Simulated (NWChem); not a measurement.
System: BNH3ClF2; SMILES of its parts ClB(F)F.N

```xyz
8

B      0.1881     0.3309    -0.0001
F      0.7197     0.8400     1.1456
F      0.7187     0.8411    -1.1458
Cl     0.0486    -1.5096    -0.0010
N     -1.3818     0.8450     0.0011
H     -1.8545     0.5256    -0.8458
H     -1.4222     1.8662     0.0409
H     -1.8741     0.4599     0.8086
```
Atoms are numbered in this order, from 1.

Results from NWChem. Pople sets run with spherical d functions. The geometry was optimised at PBE0/def2-SVP. Atomic charges in e: unrestrained fits to the electrostatic potential beside Mulliken populations; buried atoms are poorly determined by the fit.

For level B3LYP/def2-SVP:

```
Item          Value
------------  -----
ESP B1         0.67
Mulliken B1    0.14
Mulliken F2   -0.17
Mulliken F3   -0.17
Mulliken Cl4  -0.27
ESP N5        -0.38
Mulliken N5    0.00
```

Q: How do the values read with level Hartree-Fock/6-31G* instead?

A: The ESP B1 is 0.91 and the Mulliken B1 is 1.03. The Mulliken F2 is -0.45 and the Mulliken F3 is -0.45. The Mulliken Cl4 comes out as -0.40 and the ESP N5 is -0.56. The Mulliken N5 comes out as -1.03.
